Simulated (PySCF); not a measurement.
## Si 2p3/2 core levels and what the atom is bonded to

Gas-phase molecules, one conformer each, relaxed by PBE0-D3(BJ)/def2-SVP with no frequency check. Core levels by delta-SCF with SCAN, pcX-2 on the ionised atom and pcseg-1 elsewhere, spin-free X2C (2p3/2 is the spin-free 2p value less a third of a first-order spin-orbit splitting); energies from the vacuum level.

```
      structure (SMILES)      Si bonded to  mean electronegativity of these (Pauling)  Si 2p3/2 (eV)
    C[SiH]([GeH3])[GeH3]  1 C + 2 Ge + 1 H                                       2.19         106.15
     OB(O)O[SiH2]P[SiH3]   1 O + 1 P + 2 H                                       2.51         107.32
    Cl[Si](Cl)(Cl)[GeH3]       3 Cl + 1 Ge                                       2.87         109.20
 N[Si](O)([GeH3])N[SiH3]  1 Ge + 2 N + 1 O                                       2.88              ?
C[Si](C)(O[SiH3])O[SiH3]         2 C + 2 O                                       3.00         107.29
            C[Si](C)(F)F         2 C + 2 F                                       3.26         108.46
```

Question: Fit a straight line to the complete rows and predict the core level of Si in N[Si](O)([GeH3])N[SiH3], bonded to 1 Ge + 2 N + 1 O.

Answer: E = 102.106 + 2.017·χ (5 points, rms 0.73 eV, correlation 0.720). At 2.88 this gives 107.91 eV; the calculation itself gave 107.23 eV, so the fit is off by 0.68. The points scatter widely, so the line says little.

Time and hardware: 6 timed runs behind this (inputs of 8 to 19 atoms) needed 12 to 92 s of wall time each (median 32 s), on one thread of various Arm Neoverse and Intel Xeon processors. The hosts were shared, so the times are rough.
